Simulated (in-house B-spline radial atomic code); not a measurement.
Atomic self-consistent-field run: Md IX (Md8+) (an excited or competing configuration). Method: Dirac-Hartree-Fock, average of the jj configuration, Fermi nucleus of rms radius 5.89206 fm. Calculated with a B-spline radial code for spherical atoms.

In the input, a minus or plus after the letter marks the j = l - 1/2 or j = l + 1/2 subshell.

Command:
```bash
python run_scf.py task.json out
```
Settings (nuclear radius in fm, mass in u):
```
Z                101
configuration    1s2 2s2 2p6 3s2 3p6 3d10 4s2 4p6 4d10 4f14 5s2 5p6 5d10 5f-4 5f+3 6s2 6p-2 6p+3 10s1
hamiltonian      dirac
method           hf
spin_polarised   False
nucleus          fermi
rms_radius       5.89206
atomic_mass      258.09843
speed_of_light   137.035999084
```

Output (hartree, bohr):
```
 radial grid: 76 intervals, B-splines of order 8, outer radius 50.5747 bohr

 iter        energy (Eh)    residual
    1      -35738.727775    2.51e+00
    2      -35766.188404    6.48e-01
    3      -35772.468085    1.96e-01
    4      -35772.976339    7.41e-02
    5      -35773.029539    2.33e-02
    6      -35773.036065    6.11e-03
    7      -35773.036741    2.75e-04
    8      -35773.036742    8.17e-05
    9      -35773.036742    2.35e-06
   10      -35773.036742    2.69e-07

 total energy                    -35773.03674
 kinetic                           46348.7865
 electron-nucleus                 -94228.5762
 electron-electron                 12106.7529

 first-order corrections (not in the total)
   Gaunt                            59.4294
   retardation                      -6.1841
   frequency dependence             -1.5814
   self-energy                      51.5691
   Uehling                         -15.0248
   Wichmann-Kroll                    0.8806
   recoil                            0.0409

 orbital      occ     eigenvalue          <r>       <r^2>       <1/r>       <r^4>       r_max    small
 1s1/2      2.000     -5395.6756    0.0118112 0.000198893     146.357 1.17314e-07     0.00678  1.59e-01
 2s1/2      2.000     -1057.5874     0.048641  0.00288017     37.8723 1.51022e-05     0.04182  3.82e-02
 2p1/2      2.000     -1022.6584    0.0388323  0.00194006     37.8875 8.38077e-06     0.02897  3.85e-02
 2p3/2      4.000      -796.1487    0.0503332   0.0030923      25.402 1.88819e-05     0.03911  3.11e-02
 3s1/2      2.000      -282.3440     0.127252   0.0187127     13.6084  0.00053552      0.1187  1.33e-02
 3p1/2      2.000      -266.3263      0.11891   0.0166516     13.5223 0.000446732      0.1093  1.33e-02
 3p3/2      4.000      -212.3960     0.139384   0.0226356     10.2167 0.000804924      0.1291  1.11e-02
 3d3/2      4.000      -187.7360     0.119702   0.0168282      10.098 0.000499803     0.09864  1.10e-02
 3d5/2      6.000      -177.5082     0.125562   0.0183894     9.50227 0.000586516      0.1038  1.05e-02
 4s1/2      2.000       -81.6186     0.274323   0.0851065     5.82495   0.0103503      0.2632  4.98e-03
 4p1/2      2.000       -74.1296     0.271274   0.0839188     5.71797   0.0102944      0.2585  4.89e-03
 4p3/2      4.000       -59.2422     0.309083    0.108584     4.61638   0.0171096      0.2951  4.11e-03
 4d3/2      4.000       -47.4950     0.302712    0.105558     4.43706   0.0170294       0.282  3.88e-03
 4d5/2      6.000       -44.8461     0.313592    0.113037     4.22707   0.0194396      0.2922  3.69e-03
 4f5/2      6.000       -29.3796     0.296239    0.101812     3.97941   0.0178726      0.2437  3.32e-03
 4f7/2      8.000       -28.6212     0.301518    0.105296      3.8995   0.0190173      0.2483  3.24e-03
 5s1/2      2.000       -23.7220     0.557787    0.347597      2.6299    0.167981      0.5352  1.71e-03
 5p1/2      2.000       -20.5402     0.573795    0.369445     2.52031    0.192886      0.5456  1.61e-03
 5p3/2      4.000       -16.5823     0.649475    0.472862     2.11298    0.316026      0.6163  1.33e-03
 5d3/2      4.000       -11.8254     0.702736    0.558726     1.90607    0.459085      0.6496  1.12e-03
 5d5/2      6.000       -11.1097     0.726241    0.596148      1.8278    0.521386      0.6712  1.06e-03
 5f5/2      4.000        -5.7977     0.881768    0.897714     1.46035      1.3043      0.7604  7.13e-04
 5f7/2      3.000        -5.6575     0.897646    0.930115     1.43109     1.40049      0.7732  6.90e-04
 6s1/2      2.000        -7.5575      1.13942     1.44147     1.19918      2.8603       1.081  5.12e-04
 6p1/2      2.000        -6.3880      1.21136     1.63262     1.11924     3.69988       1.142  4.60e-04
 6p3/2      3.000        -5.4587      1.37026     2.08374    0.956799     5.97799       1.296  3.67e-04
 10s1/2     1.000        -0.9159      7.41672     61.0451    0.184416     4795.95       8.163  3.49e-05
```

Cost of the run: 1.7 s on 1 thread of AMD EPYC 9R14, with other jobs on the host.

For the Dirac Hamiltonian the kinetic term is c α·p + (β - 1)c².
